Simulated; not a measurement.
C₃H₇BS (`CB(C)C=S`). Charge 0, multiplicity 1. Geometry: relaxed with PBE0-D4/def2-TZVP. It is one conformer, not always the lowest.

```xyz
12

C    -0.486   -0.316    1.395
B    -0.082    0.054   -0.073
C     1.367    0.511   -0.445
C    -1.159   -0.074   -1.183
S    -1.192   -1.510   -1.932
H    -1.529   -0.109    1.646
H     0.170    0.131    2.145
H    -0.362   -1.405    1.473
H     1.383    1.608   -0.355
H     1.654    0.276   -1.471
H     2.124    0.134    0.247
H    -1.886    0.700   -1.447
```

Task: What is the dipole moment at B3LYP/def2-TZVPP? (Estimate.)

Result: The calculation gave: 2.15 D, with components (0.34, 1.73, 1.22) D in this frame, pointing from negative to positive charge.

Task: And with PBE, r2SCAN, ωB97M-V? (An estimate is asked.)

Result: the program gave: PBE 2.07 D, r2SCAN 2.26 D, ωB97M-V 2.13 D.

Task: Give the Mulliken charges with B3LYP, ωB97M-V, PBE in def2-TZVPP. (Estimate.)

Result: Computed: 
```json
{"atom": "C1", "B3LYP": "-0.31", "ωB97M-V": "-0.35", "PBE": "-0.33"}
{"atom": "B2", "B3LYP": "0.14", "ωB97M-V": "0.10", "PBE": "0.12"}
{"atom": "C3", "B3LYP": "-0.31", "ωB97M-V": "-0.34", "PBE": "-0.32"}
{"atom": "C4", "B3LYP": "-0.05", "ωB97M-V": "-0.08", "PBE": "-0.03"}
{"atom": "S5", "B3LYP": "-0.18", "ωB97M-V": "-0.14", "PBE": "-0.18"}
{"atom": "H6", "B3LYP": "0.10", "ωB97M-V": "0.11", "PBE": "0.10"}
{"atom": "H7", "B3LYP": "0.10", "ωB97M-V": "0.11", "PBE": "0.10"}
{"atom": "H8", "B3LYP": "0.11", "ωB97M-V": "0.13", "PBE": "0.12"}
{"atom": "H9", "B3LYP": "0.09", "ωB97M-V": "0.11", "PBE": "0.10"}
{"atom": "H10", "B3LYP": "0.10", "ωB97M-V": "0.11", "PBE": "0.11"}
{"atom": "H11", "B3LYP": "0.10", "ωB97M-V": "0.11", "PBE": "0.10"}
{"atom": "H12", "B3LYP": "0.13", "ωB97M-V": "0.14", "PBE": "0.12"}
```

B3LYP here is the variant with VWN-RPA as its local correlation; programs differ in this.

Wall-clock times of runs on this molecule (12 atoms): PBE0-D4/def2-TZVPP single point, 3.1 s; wB97M-V/def2-TZVPP single point, 12 s; PBE0-D4/def2-TZVP relaxation, 3.9 min. They ran on 4 threads of Arm Neoverse V1. The hosts were shared, and the program was a development build.
